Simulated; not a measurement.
Starting geometry of a relaxation: C2H9FSi2 (intended: SMILES C[C@H](F)[SiH2][SiH3]), H11 moved onto C1.

```xyz
14

C      1.2629     0.8938    -0.2152
C      0.8712    -0.1251     0.8482
F      1.9968    -0.8089     1.2694
Si    -0.3740    -1.3566     0.1789
Si    -2.3009    -0.3279    -0.2921
H      0.3757     1.4787    -0.5376
H      2.0130     1.5975     0.2033
H      1.7075     0.3839    -1.0965
H      0.4225     0.3995     1.7179
H      0.1597    -1.9880    -1.0370
H      2.0300     0.1612     0.1445
H     -2.8129     0.3240     0.9223
H     -3.2782    -1.3161    -0.7719
H     -2.0733     0.6840    -1.3342
```
Charge 0, spin multiplicity 1.

Task: Describe the outcome of relaxing it with PBE-D3(BJ)/def2-TZVP, restricted as run.

Result: After 59 energy evaluations the energy has fallen by 454.8 kJ/mol and it ends as a complex of CH5FSi2 + CH4 (closest contact H6···H14 2.8 Å), SMILES C.F/C=[SiH]/[SiH3]. Against the start: No longer counted as bonds: C1–C2 (1.52 → 4.86 Å). The end point (C1): very flat minimum (lowest mode 2i cm⁻¹; its symmetry is not resolved).

Final geometry:
```xyz
14

C      1.5826     1.6903    -1.2641
C      0.2039    -1.5925     2.0431
F      1.2777    -2.2488     2.5506
Si    -0.1488    -1.3899     0.3464
Si    -2.0790    -0.2088    -0.1370
H      0.6715     2.2746    -1.4397
H      2.4626     2.3222    -1.4343
H      1.6087     0.8371    -1.9530
H     -0.4334    -1.1889     2.8381
H      0.7788    -1.9749    -0.6614
H      1.5893     1.3248    -0.2296
H     -2.6733     0.1781     1.1792
H     -3.0564    -1.0433    -0.9019
H     -1.7843     1.0200    -0.9363
```

Another start of this set ends 414.2 kJ/mol lower at this level (C[Si@H](F)C[SiH3]; C1). Distances between the pieces and their soft modes are only loosely converged. Bonds are judged by distance (1.2 times the sum of covalent radii, 1.32 for bridging hydrogen, 1.5 where pieces are held stiffly; atoms across a flat four-ring of two O, N, S or halogen bridges, and doubly bridged s-block atoms, are not joined).
